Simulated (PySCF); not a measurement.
Computed Raman spectrum (relative Raman activity) of a molecule C2H4BFO2. Geometry: PBE0-D3(BJ)/def2-SVP. The values are those of a single conformer. Level of theory: PBE0-D3(BJ)/def2-SVP in PySCF. No scaling factor is applied to the harmonic values.

| ν (cm⁻¹) | relative intensity |
|---|---|
| 620 | 3.1 |
| 652 | 2.8 |
| 795 | 5.7 |
| 910 | 5.9 |
| 1041 | 3.3 |
| 1126 | 2.2 |
| 1172 | 6.5 |
| 1184 | 2.9 |
| 1210 | 2.0 |
| 1347 | 2.9 |
| 1434 | 3.4 |
| 1477 | 10 |
| 1555 | 2.5 |
| 3080 | 92 |
| 3089 | 100 |
| 3159 | 68 |
| 3899 | 52 |

Pick the molecule that these values belong to.
A) O[C@@H]1COB1F
B) CC1OB(F)O1
C) C=C(F)B(O)O
D) C=COB(O)F

A, O[C@@H]1COB1F
